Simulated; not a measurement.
All-electron atom: Ar IV in [Ne] 3s1 3p4 (not the ground configuration). All-electron calculation, scalar-relativistic Kohn-Sham, PBEsol, spin-polarised, spherical densities, finite nucleus; open shells are filled with parallel spins first; Fermi nuclear charge, rms radius 3.4274 fm. Program: a radial shooting solver on a logarithmic mesh with Libxc functionals.

Normalised radial functions P(r) = r R(r), r in bohr:

r	2s down	3p up	3p down
0.005701	0.2218	0.0021	0.0021
0.00719	0.2716	0.0033	0.0033
0.00914	0.3322	0.0052	0.0051
0.01153	0.3997	0.0081	0.0079
0.01465	0.4778	0.0126	0.0124
0.01848	0.5583	0.0193	0.0190
0.02349	0.6414	0.0298	0.0293
0.02963	0.7124	0.0447	0.0439
0.03766	0.7618	0.0671	0.0659
0.0475	0.7673	0.0976	0.0960
0.06038	0.7052	0.1407	0.1383
0.07614	0.5553	0.1949	0.1916
0.0968	0.2881	0.2633	0.2588
0.1221	-0.0801	0.3368	0.3309
0.1552	-0.5457	0.4093	0.4020
0.1957	-1.0129	0.4577	0.4492
0.2488	-1.4117	0.4584	0.4494
0.3138	-1.6130	0.3840	0.3754
0.3989	-1.5646	0.2093	0.2025
0.5071	-1.2749	-0.0612	-0.0647
0.6395	-0.8700	-0.3769	-0.3751
0.8129	-0.4698	-0.6880	-0.6769
1.025	-0.2011	-0.8867	-0.8673
1.303	-0.0609	-0.9122	-0.8972
1.644	-0.0132	-0.7587	-0.7599
2.089	-0.0017	-0.4954	-0.5146
2.635	-0.0001	-0.2539	-0.2787
3.35	0.0000	-0.0933	-0.1103
4.224	0.0000	-0.0243	-0.0315

2s down: eigenvalue -344.76 eV, 1 radial node at r = 0.117 bohr, <r> = 0.414 bohr, 90 % of the charge inside 0.645 bohr. 3p up: eigenvalue -52.069 eV, 1 radial node at r = 0.483 bohr, <r> = 1.38 bohr, 90 % of the charge inside 2.08 bohr. 3p down: eigenvalue -47.492 eV, 1 radial node at r = 0.481 bohr, <r> = 1.41 bohr, 90 % of the charge inside 2.15 bohr.

The run behind this took 0.09 s on one thread of Arm Neoverse V2. The host was shared with other jobs, which can slow a run.
